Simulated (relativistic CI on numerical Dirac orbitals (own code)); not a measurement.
Input to a radial Dirac CI calculation:

```
atom Ra  Z=88  charge=86  electrons=2
nucleus A=226  rms_radius_fm=5.7211
hamiltonian dirac-coulomb  breit=on  qed=on  c_scale=1
orbitals kli  potential=per-configuration
slater_scale 1
correlation none
mixing on
configurations
  1s2
  1s 2p
  1p 2p
  1s 1p
end
```

Question: How did the run end?

Answer: The self-consistent field of one configuration failed: SCF of 1p 2p ended with code -1.
